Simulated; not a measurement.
Reactions of `OBC=S`.

Program: an electronic-structure code. Geometries: PBE0-D4/def2-TZVP. ΔE: electronic, gas phase. CBS: MP2 limit from def2 TZ/QZ plus the TZ coupled-cluster correction, frozen cores. This one scheme is used for every species. Double bonds are as drawn, so ΔE can hold a change between cis and trans. DFT in def2-TZVPP. For Ge outer-core shells are correlated without core-valence functions, which leaves a few kJ/mol of doubt a bond. Scalar relativity is left out up to krypton. One conformer a species, not always the lowest.

```
                                           reaction  MP2/CBS(def2) (kcal/mol)  CCSD/CBS(def2) (kcal/mol)  PBE-D4 (kcal/mol)  PBE0-D4 (kcal/mol)
`OBC=S` + `C=[N][GeH3]` → `OB/C=[N]/[GeH3]` + `C=S`                       2.5                        2.1                2.1                 2.3
                        `OBC=S` + H₂ → `BO` + `C=S`                       0.7                       -1.5                0.9                -0.2
                  `OBC=S` + `CCS` → `CCSC=S` + `BO`                       0.0                        4.1               -2.2                -0.1
                `OBC=S` + `CBNC` → `CNBC=S` + `CBO`                      -1.5                       -1.0               -2.1                -1.9
            `OBC=S` + `C=NCS` → `OB/C=N/CS` + `C=S`                       1.0                        0.7                0.6                 0.7
                `OBC=S` + `O=CO` → `O=COC=S` + `BO`                      15.1                       16.0               12.6                13.8
                  `OBC=S` + `CCO` → `CCOBO` + `C=S`                     -30.0                      -30.3              -28.8               -29.5
          `OBC=S` + `N[SiH3]` → `OBN[SiH3]` + `C=S`                     -24.8                      -25.0              -23.7               -24.5
```

(1) Give the CCSD(T)/CBS values in the same order. (Estimate.)

Largest T1 diagnostic: 0.018, for `O=COC=S`.

Results:

(1) The calculation gave: 2.0, -0.4, 2.6, -1.2, 0.7, 15.3, -30.0, -24.8 kcal/mol.

Wall times of runs on species here (2 to 12 atoms): PBE0-D4/def2-TZVPP single point (19 runs), 0.05 to 4 s each; PBE-D4/def2-TZVPP single point (19 runs), 0.1 to 3.6 s each; PBE0-D4/def2-TZVP relaxation (19 runs), 0.15 s to 2.7 min each; CCSD(T)/def2-TZVPP single point (19 runs), 0.1 s to 5.9 min each; PBE0-D4/def2-TZVP vibrational analysis (14 runs), 0.15 s to 3.1 min each. They ran on 2 to 4 threads of various AMD EPYC, Arm Neoverse and Intel Xeon processors (where recorded). Some hosts were shared, so the times are rough. The program was a development build.
